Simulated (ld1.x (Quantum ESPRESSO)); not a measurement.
BP86 TM dataset for aluminium (Al), non-relativistic all-electron reference.

Input for ld1.x (Quantum ESPRESSO) 7.5:

```
&input
   title='Al', zed=13., rel=0, dft='BP', iswitch=3,
   config='[Ne] 3s1 3p0 3d-2',
   nld=3, rlderiv=1.90, eminld=-4.0, emaxld=5.0, deld=0.02
 /
 &inputp
   pseudotype=2, tm=.true., lloc=1,
   nlcc=.false.,
   file_pseudopw='Al.UPF', file_wfcaegen='ae.wfc', file_wfcncgen='nc.wfc', file_beta='beta', file_chi='chi'
 /
3
3S  1  0   1.00   0.00  1.75  1.75  0.0
3D  3  2  -2.00   0.30  1.75  1.75  0.0
3P  2  1   0.00   0.00  1.55  1.55  0.0
 &test
   configts(1)='3s1 3p0'
 /
```

Command:

```bash
ld1.x < Al.in > Al.out
```

The program printed (shortened: banner, matrices, multipoles, cross overlaps and the repeated all-electron block are left out):

```
Program LD1 v.7.5
     --------------------------- All-electron run ----------------------------

     Al

     atomic number is 13.00
     dft =BP   lsd =0 sic =0 latt =0  beta=0.20 tr2=1.0E-14
     Exchange-correlation= BP
                           (   1   1   1   1   0   0   0)
     mesh =1135 r(mesh) = 100.48924 a.u. xmin = -7.00 dx = 0.01250
     1 Ry =  13.60569312 eV

     n l     nl                  e(Ry)          e(Ha)          e(eV)
     1 0     1S 1( 2.00)      -112.4423       -56.2212     -1529.8558
     2 0     2S 1( 2.00)        -9.4420        -4.7210      -128.4643
     2 1     2P 1( 6.00)        -6.6474        -3.3237       -90.4423
     3 0     3S 1( 1.00)        -1.7521        -0.8760       -23.8379
     3 1     3P 1( 0.00)        -1.2742        -0.6371       -17.3361

     final scf error:  6.8E-15 reached in  27 iterations

     Etot =    -482.914041 Ry,    -241.457021 Ha,   -6570.380251 eV

     Ekin =     482.208580 Ry,     241.104290 Ha,    6560.781961 eV
     Encl =   -1136.870328 Ry,    -568.435164 Ha,  -15467.908802 eV
     Eh   =     207.929006 Ry,     103.964503 Ha,    2829.018253 eV
     Exc  =     -36.181300 Ry,     -18.090650 Ha,    -492.271663 eV

     normalization and overlap integrals

     s(1S/1S) =  1.000000  <r> =   0.1205  <r2> =    0.0195  r(max) =   0.0789
     s(2S/2S) =  1.000000  <r> =   0.6264  <r2> =    0.4701  r(max) =   0.4954
     s(2P/2P) =  1.000000  <r> =   0.6009  <r2> =    0.4581  r(max) =   0.4264
     s(3S/3S) =  1.000000  <r> =   2.2076  <r2> =    5.5738  r(max) =   1.9109
     s(3P/3P) =  1.000000  <r> =   2.5455  <r2> =    7.4717  r(max) =   2.1925

     ------------------------ End of All-electron run ------------------------

     --------------------- Generating NC pseudopotential ---------------------

      Generating local pot.: lloc=1, matching radius rcloc =   1.5500

      Wfc   3S  rcut= 1.751  Using Troullier-Martins method

      Wfc   3D  rcut= 1.751  Using Troullier-Martins method

     ------------------- End of pseudopotential generation -------------------

     Computing logarithmic derivative in   1.89899
     Message from routine run_pseudo:
     Warning: convergence not achieved
     Computing logarithmic derivative in   1.89899
     Computing the partial wave expansion
     R is outside the sphere for l=    0 j= 0.00
       no projector for channel:   1
     R is outside the sphere for l=    2 j= 0.00

     ---------------------- Testing the pseudopotential ----------------------

     Al

     atomic number is 13.00   valence charge is  3.00
     dft =BP   lsd =0 sic =0 latt =0  beta=0.20 tr2=1.0E-14
     mesh =1135 r(mesh) = 100.48924 xmin = -7.00 dx = 0.01250

     n l     nl             e AE (Ry)        e PS (Ry)    De AE-PS (Ry)
     1 0     3S   1( 1.00)       -1.75205       -1.75205       -0.00000
     2 1     3P   1( 0.00)       -1.27418       -1.27418       -0.00000

     eps = 5.1E-12  iter =201

     Etot =    -482.914041 Ry,    -241.457021 Ha,   -6570.380251 eV
     Etotps =    -2.057567 Ry,      -1.028784 Ha,     -27.994632 eV

     Ekin =       0.505939 Ry,       0.252970 Ha,       6.883654 eV
     Encl =      -2.682019 Ry,      -1.341009 Ha,     -36.490727 eV
     Ehrt =       0.405889 Ry,       0.202944 Ha,       5.522401 eV
     Ecxc =      -0.381797 Ry,      -0.190898 Ha,      -5.194606 eV
     Epseu=       0.094420 Ry,       0.047210 Ha,       1.284646 eV

     ---------------------- End of pseudopotential test ----------------------
```

Generation and configuration tests took about 5.5 s on one core of a shared server CPU.

Transferability test of the new file with ld1.x, input:

```
&input
   title='Al', zed=13., rel=0, dft='BP', iswitch=2,
   config='[Ne] 3s1 3p0 3d-2'
 /
 &test
   file_pseudo='Al.UPF', nconf=8,
   configts(1)='3s1 3p0',
   configts(2)='3s2 3p1',
   configts(3)='3s2 3p0',
   configts(4)='3s2 3p0.5',
   configts(5)='3s1 3p1',
   configts(6)='3s2 3p1.3',
   configts(7)='3s1 3p2',
   configts(8)='3s0 3p3'
 /
```

```bash
ld1.x < Al.test.in > Al.test.out
```

Pseudopotential blocks of its output, shortened (energy terms left out; the distinct warnings before each block abridged to one line each):

```
     Warning: convergence not achieved
     ---------------------- Testing the pseudopotential ----------------------

     n l     nl             e AE (Ry)        e PS (Ry)    De AE-PS (Ry)
     1 0     3S   1( 1.00)       -1.75205       -1.75205       -0.00000
     2 1     3P   1( 0.00)       -1.27418       -1.27418       -0.00000

     eps = 1.9E-11  iter =201

     Etot =    -482.914041 Ry,    -241.457021 Ha,   -6570.380247 eV
     Etotps =    -2.057567 Ry,      -1.028784 Ha,     -27.994632 eV

     ---------------------- End of pseudopotential test ----------------------

          Warning: convergence not achieved
     ---------------------- Testing the pseudopotential ----------------------

     n l     nl             e AE (Ry)        e PS (Ry)    De AE-PS (Ry)
     1 0     3S   1( 2.00)       -0.57593       -0.57801        0.00208
     2 1     3P   1( 1.00)       -0.20713       -0.20775        0.00063

     eps = 1.3E-11  iter =201

     Etot =    -484.766418 Ry,    -242.383209 Ha,   -6595.583121 eV
     Etotps =    -3.913334 Ry,      -1.956667 Ha,     -53.243619 eV
     dEtot_ae =      -1.852377 Ry
     dEtot_ps =      -1.855766 Ry,   Delta E=       0.003389 Ry

     ---------------------- End of pseudopotential test ----------------------

          Warning: convergence not achieved
     ---------------------- Testing the pseudopotential ----------------------

     n l     nl             e AE (Ry)        e PS (Ry)    De AE-PS (Ry)
     1 0     3S   1( 2.00)       -1.09620       -1.09947        0.00327
     2 1     3P   1( 0.00)       -0.67379       -0.67504        0.00125

     eps = 2.2E-12  iter =201

     Etot =    -484.334969 Ry,    -242.167484 Ha,   -6589.712954 eV
     Etotps =    -3.480842 Ry,      -1.740421 Ha,     -47.359274 eV
     dEtot_ae =      -1.420928 Ry
     dEtot_ps =      -1.423275 Ry,   Delta E=       0.002347 Ry

     ---------------------- End of pseudopotential test ----------------------

          Warning: convergence not achieved
     ---------------------- Testing the pseudopotential ----------------------

     n l     nl             e AE (Ry)        e PS (Ry)    De AE-PS (Ry)
     1 0     3S   1( 2.00)       -0.82203       -0.82481        0.00278
     2 1     3P   1( 0.50)       -0.42695       -0.42804        0.00109

     eps = 2.3E-12  iter =201

     Etot =    -484.609200 Ry,    -242.304600 Ha,   -6593.444053 eV
     Etotps =    -3.755679 Ry,      -1.877839 Ha,     -51.098611 eV
     dEtot_ae =      -1.695158 Ry
     dEtot_ps =      -1.698111 Ry,   Delta E=       0.002953 Ry

     ---------------------- End of pseudopotential test ----------------------

          Warning: convergence not achieved
     ---------------------- Testing the pseudopotential ----------------------

     n l     nl             e AE (Ry)        e PS (Ry)    De AE-PS (Ry)
     1 0     3S   1( 1.00)       -1.15345       -1.15511        0.00165
     2 1     3P   1( 1.00)       -0.72522       -0.72687        0.00165

     eps = 1.4E-11  iter =201

     Etot =    -483.909725 Ry,    -241.954863 Ha,   -6583.927223 eV
     Etotps =    -3.054459 Ry,      -1.527230 Ha,     -41.558034 eV
     dEtot_ae =      -0.995684 Ry
     dEtot_ps =      -0.996892 Ry,   Delta E=       0.001207 Ry

     ---------------------- End of pseudopotential test ----------------------

          Warning: convergence not achieved
     ---------------------- Testing the pseudopotential ----------------------

     n l     nl             e AE (Ry)        e PS (Ry)    De AE-PS (Ry)
     1 0     3S   1( 2.00)       -0.44674       -0.44837        0.00164
     2 1     3P   1( 1.30)       -0.09263       -0.09293        0.00030

     eps = 5.1E-12  iter =201

     Etot =    -484.810996 Ry,    -242.405498 Ha,   -6596.189632 eV
     Etotps =    -3.958050 Ry,      -1.979025 Ha,     -53.852012 eV
     dEtot_ae =      -1.896955 Ry
     dEtot_ps =      -1.900482 Ry,   Delta E=       0.003528 Ry

     ---------------------- End of pseudopotential test ----------------------

          Warning: convergence not achieved
     ---------------------- Testing the pseudopotential ----------------------

     n l     nl             e AE (Ry)        e PS (Ry)    De AE-PS (Ry)
     1 0     3S   1( 1.00)       -0.63598       -0.63684        0.00087
     2 1     3P   1( 2.00)       -0.25330       -0.25420        0.00090

     eps = 2.1E-11  iter =201

     Etot =    -484.390484 Ry,    -242.195242 Ha,   -6590.468280 eV
     Etotps =    -3.536576 Ry,      -1.768288 Ha,     -48.117563 eV
     dEtot_ae =      -1.476443 Ry
     dEtot_ps =      -1.479008 Ry,   Delta E=       0.002565 Ry

     ---------------------- End of pseudopotential test ----------------------

          ---------------------- Testing the pseudopotential ----------------------

     n l     nl             e AE (Ry)        e PS (Ry)    De AE-PS (Ry)
     1 0     3S   1( 0.00)       -0.68696       -0.68440       -0.00256
     2 1     3P   1( 3.00)       -0.29277       -0.29349        0.00071

     eps = 4.7E-15  iter = 22

     Etot =    -484.001861 Ry,    -242.000930 Ha,   -6585.180786 eV
     Etotps =    -3.149421 Ry,      -1.574711 Ha,     -42.850062 eV
     dEtot_ae =      -1.087820 Ry
     dEtot_ps =      -1.091854 Ry,   Delta E=       0.004034 Ry

     ---------------------- End of pseudopotential test ----------------------
```
